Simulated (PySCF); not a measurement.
Electron correlation in Sg⁸⁹⁺ (seaborgium, charge +89)

[Ne] 3s2 3p5, 2P determinant. Computed with PySCF 2.14 in an even-tempered Gaussian basis (16 s from 36 bohr⁻², ratio 2.5; 10 p from 46 bohr⁻², ratio 2.5; 4 d from 180 bohr⁻², ratio 2.7; 4 f from 270 bohr⁻², ratio 2.7), with the non-relativistic Hamiltonian (point nucleus). Frozen: 1s2; 15 electrons correlated; the 17 highest virtual orbitals of each spin left out.

| level | correlation energy (mhartree) |
| --- | --- |
| CCSD | -620.32 |
| (T) | -0.48 |
| CCSD(T) | -620.80 |

Diagnostics: T1 = 0.00022, D1 = 0.0011, largest double amplitude 0.015.

Question: Is a single reference adequate?

Answer: Yes, within this model without spin-orbit coupling: T1 lies below 0.03 and no double amplitude reaches 0.07.

At this charge a non-relativistic calculation is a model, useful for the Z dependence of the correlation energy.
